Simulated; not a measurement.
Ideal-gas functions of CH₄FGeS, SMILES `C[S][GeH][F]` radical at 500 K and 1 bar, from a frequency run at PBE0-D4/def2-TZVP.

Molar mass 139.72 g/mol, point group C1 (symmetry number 1), electronic degeneracy 2, moments of inertia 56.087, 242.757, 291.013 u Å². Harmonic wavenumbers (cm⁻¹, unscaled): 55, 95, 126, 209, 416, 578, 634, 686, 725, 968, 977, 1349, 1467, 1473, 1963, 3064, 3154, 3162.

Use S(trans) = R[1.5 ln M + 2.5 ln T − 1.1517]; rotational temperatures θ = 24.2544 K / I; S(rot) = R[ln(√π/σ · √(T³/θAθBθC)) + 1.5]; for each mode x = 1.438777 ν̃/T, S = R[x/(eˣ − 1) − ln(1 − e⁻ˣ)] and H = RT x/(eˣ − 1); 1 cm⁻¹ = 0.0119627 kJ/mol; R = 8.31446 J/(mol·K).

**Question.** By hand: the entropy, in J/(mol·K).

**Answer.** Translation 181.2. Rotation: θ = 0.4324, 0.0999, 0.0833 K, giving 118.1. Vibration, mode by mode: 23.65, 19.12, 16.80, 12.67, 7.30, 4.98, 4.38, 3.89, 3.56, 2.05, 2.01, 0.85, 0.65, 0.64, 0.20, 0.01, 0.01, 0.01, in all 102.8. Electronic 5.8. Sum 407.9 J/(mol·K).

**Question.** By hand: H − E and G − E in kJ/mol, counted from the electronic energy.

**Answer.** Zero-point energy ½ × 21101 × 0.0119627 = 126.2; thermal vibration 24.2; translation, rotation and pV give 4 RT = 16.6. H − E = 167.0 kJ/mol, and G − E = 167.0 − 500 × 407.9/1000 = -36.9 kJ/mol.

Vibration gives 25 % of the entropy, 59.6 J/(mol·K) of it from the modes under 150 cm⁻¹: soft modes count most, and the harmonic formula is weakest for them. The sum counts one conformer and one mirror image; others add a mixing term.

Wall times of runs on this molecule (8 atoms): PBE0-D4/def2-TZVP relaxation, 23 s; PBE0-D4/def2-TZVP vibrational analysis, 53 s. They ran on one NVIDIA H100 GPU, with 2 threads of AMD EPYC 7R13. The hosts and some GPUs were shared, and the program was a development build.
